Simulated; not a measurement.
Computed with an electronic-structure code on PBE0-D4/def2-TZVP structures; ΔE is electronic, products minus reactants. CBS: MP2 limit from def2 TZ/QZ plus the TZ coupled-cluster correction, frozen cores. This one scheme is used for every species. DFT in def2-TZVPP. One conformer a species, not always the lowest.

Reaction (cleavage of the Si–Si bond): `F[SiH2][SiH]1C[SiH2]1` + `C=C[SiH2]O` → `C=C[SiH2]O[SiH2]F` + `C1[SiH2][SiH2]1`

CCSD(T)/CBS gives -125.7 kJ/mol.

Q: Another level gave -129.6 kJ/mol. Which?
A. ωB97X-V/def2-TZVPP
B. SCS-MP2/def2-TZVPP
C. PBE0-D4/def2-TZVPP
D. B2PLYP/def2-TZVPP

A: D. B2PLYP -129.6, PBE0-D4 -108.1, SCS-MP2/def2-TZVPP -135.7, ωB97X-V -124.2 kJ/mol.

Largest T1 diagnostic among the species: 0.013.

From PBE to PBE0 (25 % exact exchange), in def2-TZVPP and without D4, ΔE moves by −10.6 kJ/mol. In def2-TZVPP, CCSD(T) changes the Hartree–Fock value by +29.6 kJ/mol (the triples alone add +5.1 kJ/mol) and MP2 changes it by +25.5 kJ/mol.

CCSD(T)/CBS has its own doubt, a few kJ/mol and more with outer-core shells, so smaller differences from it don't rank the levels.

Wall-clock times of runs on species here: CCSD(T)/def2-TZVPP single point (4 runs), 6.5 s to 2.8 min each. They ran on 2 to 4 threads of AMD EPYC 7B13 (where recorded), plus one NVIDIA H100 GPU for one of the runs. Some shared hosts and GPUs; development build.
